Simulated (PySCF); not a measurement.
C₄H₁₂Al₂Cl₂, neutral, multiplicity 1. Atoms are numbered in the order given.

```xyz
20

Al     1.6500     0.0000     0.0014
Al    -1.6500     0.0000     0.0014
Cl     0.0000    -1.6460    -0.0088
C      2.4796     0.0000     1.7603
H      3.1191     0.8876     1.8997
H      1.7299     0.0000     2.5673
H      3.1191    -0.8876     1.8997
C      2.5027     0.0000    -1.7464
H      3.1441     0.8876    -1.8773
H      3.1441    -0.8876    -1.8773
H      1.7637     0.0000    -2.5632
Cl     0.0000     1.6460    -0.0088
C     -2.4796     0.0000     1.7603
H     -3.1191     0.8876     1.8997
H     -3.1191    -0.8876     1.8997
H     -1.7299     0.0000     2.5673
C     -2.5027     0.0000    -1.7464
H     -3.1441     0.8876    -1.8773
H     -1.7637     0.0000    -2.5632
H     -3.1441    -0.8876    -1.8773
```

Geometry optimised at PBE0-D3(BJ)/def2-SVP. The isomer is the one that the SMILES or the coordinates give; other isomers of the formula were not compared.

Method: PBE0-D3(BJ)/def2-SVP (PySCF).

Frequencies are harmonic and unscaled.

A small imaginary wavenumber (i) marks a very flat motion, where grid noise or a shallow saddle decides the sign.

| mode | ν (cm⁻¹) | IR (km/mol) | moving atoms (share of kinetic energy) |
|---|---|---|---|
| 1 | 7i | 0.0 | C 52 %, Cl 27 %, H 20 % |
| 2 | 82 | 0.0 | H 52 %, C 48 % |
| 3 | 93 | 0.0 | H 90 % |
| 4 | 98 | 0.0 | H 83 %, C 17 % |
| 5 | 99 | 0.0 | H 94 % |
| 6 | 99 | 0.0 | H 95 % |
| 7 | 113 | 0.0 | C 60 %, H 28 % |
| 8 | 129 | 0.0 | Cl 48 %, H 27 %, C 25 % |
| 9 | 142 | 1.5 | H 36 %, C 36 %, Cl 21 % |
| 10 | 144 | 0.0 | C 46 %, Al 31 %, H 23 % |
| 11 | 149 | 7.6 | C 44 %, H 35 %, Cl 12 %, Al 9 % |
| 12 | 153 | 0.0 | Al 31 %, H 30 %, C 24 %, Cl 15 % |
| 13 | 183 | 12.0 | Cl 35 %, C 29 %, Al 20 %, H 17 % |
| 14 | 209 | 0.0 | Cl 42 %, Al 32 %, H 14 %, C 12 % |
| 15 | 257 | 0.0 | Cl 56 %, Al 42 % |
| 16 | 324 | 159.2 | Cl 49 %, Al 37 %, C 10 % |
| 17 | 340 | 0.0 | Cl 52 %, Al 31 %, C 12 % |
| 18 | 365 | 63.2 | Al 51 %, Cl 38 %, H 10 % |
| 19 | 579 | 81.7 | C 61 %, H 22 %, Al 17 % |
| 20 | 590 | 0.0 | C 57 %, H 23 %, Al 19 % |
| 21 | 606 | 0.0 | H 77 %, C 22 % |
| 22 | 612 | 5.2 | H 74 %, C 23 % |
| 23 | 619 | 0.0 | H 81 %, C 18 % |
| 24 | 621 | 0.0 | H 81 %, C 19 % |
| 25 | 677 | 0.0 | H 73 %, C 21 % |
| 26 | 722 | 324.5 | H 70 %, C 22 % |
| 27 | 723 | 219.9 | H 66 %, C 21 %, Al 13 % |
| 28 | 728 | 0.0 | Al 47 %, C 32 %, H 21 % |
| 29 | 737 | 180.9 | Al 47 %, C 31 %, H 22 % |
| 30 | 740 | 0.0 | H 66 %, C 22 %, Al 12 % |
| 31 | 1214 | 29.0 | H 80 %, C 20 % |
| 32 | 1215 | 0.1 | H 77 %, C 22 % |
| 33 | 1216 | 0.6 | H 80 %, C 20 % |
| 34 | 1217 | 102.2 | H 78 %, C 22 % |
| 35 | 1416 | 0.0 | H 95 % |
| 36 | 1418 | 0.0 | H 95 % |
| 37 | 1418 | 0.0 | H 95 % |
| 38 | 1420 | 1.6 | H 95 % |
| 39 | 1422 | 2.5 | H 96 % |
| 40 | 1424 | 0.0 | H 96 % |
| 41 | 1425 | 0.0 | H 96 % |
| 42 | 1428 | 7.7 | H 96 % |
| 43 | 3045 | 6.3 | H 97 % |
| 44 | 3045 | 0.0 | H 97 % |
| 45 | 3046 | 3.1 | H 97 % |
| 46 | 3046 | 0.0 | H 97 % |
| 47 | 3144 | 0.0 | H 91 %, C 9 % |
| 48 | 3144 | 0.0 | H 91 %, C 9 % |
| 49 | 3144 | 0.0 | H 91 %, C 9 % |
| 50 | 3144 | 17.4 | H 91 %, C 9 % |
| 51 | 3154 | 1.8 | H 91 %, C 9 % |
| 52 | 3154 | 6.4 | H 91 %, C 9 % |
| 53 | 3155 | 9.5 | H 91 %, C 9 % |
| 54 | 3155 | 0.9 | H 91 %, C 9 % |
